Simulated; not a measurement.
Reactions of CH$_{6}$BNO$_{2}$ (`COB(N)O`).

Gas-phase electronic energies from the program, PBE0-D4/def2-TZVP geometries. CBS: MP2 limit from def2 TZ/QZ plus the TZ coupled-cluster correction, frozen cores. This one scheme is used for every species. DFT in def2-TZVPP. Elements past krypton have def2 core potentials. For Br, In, Sc outer-core shells are correlated without core-valence functions, which leaves a few kJ/mol of doubt a bond. Scalar relativity is left out up to krypton. Each species was taken in one conformer, which may not be the lowest.

| reaction | ωB97M-V (kJ/mol) | CCSD/CBS(def2) (kJ/mol) | CCSD(T)/CBS(def2) (kJ/mol) |
| --- | --- | --- | --- |
| `COB(N)O` + `F[SiH2]O[SiH3]` → `NB(O)O[SiH3]` + `CO[SiH2]F` | 15 | 17 | 16 |
| `COB(N)O` + `CB([SiH3])S` → `COB(N)S` + `CB(O)[SiH3]` | 19 | 22 | 22 |
| `COB(N)O` + `O=CBBr` → `NB(O)C=O` + `COBBr` | -45 | -40 | -41 |
| `COB(N)O` + `[Cl][InH2]` → `NBO` + `C[O][InH][Cl]` | 89 | 81 | 76 |
| `COB(N)O` + `NC[SiH](N)N` → `NCB(N)O` + `CO[SiH](N)N` | -24 | -24 | -24 |
| `COB(N)O` + `C#N` → `N#CB(N)O` + CH₃OH | 58 | 61 | 60 |
| `COB(N)O` + `CC(=N)N` → `NB(N)O` + `COC(C)=N` | 23 | 23 | 22 |
| `COB(N)O` + `[Cl][Sc]([Cl])[Cl]` → `COB(O)Cl` + `[NH2][Sc]([Cl])[Cl]` | 102 | 107 | 104 |
| `COB(N)O` + H₂S → `COB(O)S` + NH₃ | 31 | 32 | 28 |
| `COB(N)O` + CH₄ → `COB(C)N` + H₂O | 119 | 116 | 114 |

Largest T1 diagnostic: 0.016, for `C[O][InH][Cl]`.

Wall-clock times of runs on species here (3 to 14 atoms): PBE0-D4/def2-TZVPP single point (31 runs), 0.2 to 15 s each on 2 to 4 threads, plus one NVIDIA H100 GPU for one of the runs; PBE0-D4/def2-TZVP vibrational analysis (25 runs), 0.8 s to 4.5 min each on 2 to 4 threads. They ran on various AMD EPYC, Arm Neoverse and Intel Xeon processors (where recorded). Some hosts and some GPUs were shared, and the program was a development build.
